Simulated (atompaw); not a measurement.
Building the PAW (atompaw) potential for neodymium (Nd) (PBEsol, scalar-relativistic).

| Quantity | Value |
| --- | --- |
| Element | Nd (Z = 60) |
| Generator | atompaw 4.2.0.5 |
| Type | PAW |
| Functional | PBEsol |
| Relativity | scalar-relativistic |
| Frozen core | [Kr] 4d10 |
| Valence charge | 14 |
| Reference configuration | 4f4 5s2 5p6 5d0 6s2 6p0 |
| Partial waves | 5s (bound): rc 2.05 bohr; 6s (bound): rc 3.00 bohr; 5p (bound): rc 2.10 bohr; 6p (bound, empty): rc 2.40 bohr; 5d (bound, empty): rc 3.00 bohr; 5d channel at 0.7 Ry: rc 3.00 bohr; 4f (bound): rc 1.20 bohr; 4f channel at 3 Ry: rc 1.20 bohr |
| Local potential | ultrasoft scheme with l = 4 at 0 Ry, radius 2.60 bohr |
| Core correction | smooth core density matched at 1.65 bohr |
| Augmentation charge | gaussian compensation charge, radius 2.95 bohr; PAW radius 3.00 bohr; waves and projectors: custom rrkj vanderbiltortho |

All-electron outer shells of the reference configuration (PBEsol, scalar-relativistic, ld1.x):

| shell | level (eV) | outermost node (bohr) | outermost maximum (bohr) |
| --- | --- | --- | --- |
| 4p | -225.70 | 0.32 | 0.59 |
| 4d | -116.57 | 0.29 | 0.62 |
| 5s | -40.49 | 0.72 | 1.32 |
| 5p | -22.10 | 0.77 | 1.50 |
| 6s | -3.52 | 1.77 | 3.78 |
| 5d | -1.93 | 0.88 | 2.24 |
| 4f | -1.79 | – | 0.67 |
| 6p | -1.22 | 2.14 | 5.04 |

**Question.** Estimate the cutoffs (Ry, on a coarse ladder) from which the occupation-weighted sum of valence levels, in a spherical-Bessel basis at the reference potential, stays within 10 and 1 mRy of its value at 400 Ry.

**Answer.** 100 Ry and 160 Ry.

**Question.** What does a ghost test show?

**Answer.** No extra level below or beside the all-electron valence levels (s, p, d, f tested).

**Question.** Is the overlap operator S = 1 + Σ q|β⟩⟨β| positive definite (Bessel basis up to 400 Ry)?

**Answer.** Yes: its lowest eigenvalue is 0.03 (s channel).

**Question.** Which valence shell sets the plane-wave cutoff?

**Answer.** 4f: its level needs 140 Ry to come within 1 mRy, against 18 Ry for 5p.

Timing: the atompaw run behind this took 16 s on one thread (processor not recorded).
